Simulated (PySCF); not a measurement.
**Isomers of C7H14: computed energies against enthalpies of formation**

**What was measured.**

CRC Handbook of Chemistry and Physics lists, for the gas at 298.15 K: enthalpy of formation of `CC1CCCCC1` -154.7 kJ/mol; enthalpy of formation of `CCC1CCCC1` (ethylcyclopentane) -126.9 kJ/mol; enthalpy of formation of `C1CCCCCC1` (cycloheptane) -118.1 kJ/mol; enthalpy of formation of `CC(C)=CC(C)C` (2,4-dimethyl-2-pentene) -88.7 kJ/mol; enthalpy of formation of `C=C(C)CC(C)C` (2,4-dimethyl-1-pentene) -83.8 kJ/mol; enthalpy of formation of `C=CCCC(C)C` (5-methyl-1-hexene) -65.7 kJ/mol; enthalpy of formation of `C=CCCCCC` (1-heptene) -62.3 kJ/mol.

The results are set against them at the end.

Differences of these values give the isomerisation enthalpies. Geometries: GFN2-xTB; runs in PySCF, gas phase, with a dispersion term only where the level names one. Total electronic energies (Eh):

| SMILES | PBE0/pcSseg-1 |
| --- | --- |
| CC1CCCCC1 | -274.81577 |
| CCC1CCCC1 | -274.80493 |
| C1CCCCCC1 | -274.80340 |
| CC(C)=CC(C)C | -274.78456 |
| C=C(C)CC(C)C | -274.78185 |
| C=CCCC(C)C | -274.77576 |
| C=CCCCCC | -274.77557 |

Zero-point and thermal terms are left out, so the computed numbers are electronic energies.

## Comparison

Relative to `CC1CCCCC1`, the lowest by measurement, in kJ/mol (measured: enthalpies at 298.15 K; computed: electronic energies):

```tsv
SMILES	measured	PBE0/pcSseg-1
CC1CCCCC1	0.0	0.0
CCC1CCCC1	27.8	28.4
C1CCCCCC1	36.6	32.5
CC(C)=CC(C)C	66.0	81.9
C=C(C)CC(C)C	70.9	89.1
C=CCCC(C)C	89.0	105.1
C=CCCCCC	92.4	105.6
```

Measured values: -154.7 kJ/mol (298.15 K; CRC Handbook of Chemistry and Physics) for the first row; the others come from the same table. Mean unsigned miss over the other isomers: PBE0/pcSseg-1 11.3 kJ/mol. One conformer stands for `CC1CCCCC1`, `CCC1CCCC1`, `C1CCCCCC1`, `CC(C)=CC(C)C`, `C=C(C)CC(C)C`, `C=CCCC(C)C` and `C=CCCCCC`, not necessarily the lowest, while the measurement averages over conformers. Where a level misses, the cause wasn't examined.

Timing: 7 timed runs behind this (PBE0/pcSseg-1 NMR shielding; inputs of 21 atoms) took 24 to 53 s of wall time each (median 30 s), on one thread of Arm Neoverse V2 or Intel Xeon Platinum 8259CL (where recorded). Some hosts were shared with other jobs.
